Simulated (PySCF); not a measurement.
B(F)(Cl)2(NH3) (BCl2FH3N), SMILES FB(Cl)Cl.N (of its parts, which are bonded in the computed structure), neutral, multiplicity 1.

Coordinates come from a B3LYP-D3(BJ)/def2-SVP optimisation. The structure was generated by enumeration; whether it is a known compound was not checked.

Level of theory: CAM-B3LYP/def2-TZVP (PySCF).

Symmetry labels are those of the subgroup Cs that the program uses (full group Cs).

Problem. List the valence orbital energies around the gap with their symmetry. (The exact figures need the calculation; the answer reports its results.)

Solution. 
```csv
orbital,symmetry,energy (eV)
HOMO−7,A",-14.29
HOMO−6,A',-14.02
HOMO−5,A',-12.27
HOMO−4,A",-11.36
HOMO−3,A',-10.42
HOMO−2,A',-10.22
HOMO−1,A",-9.95
HOMO,A",-9.54
LUMO,A',0.44
LUMO+1,A",2.18
LUMO+2,A',2.29
LUMO+3,A',3.32
```
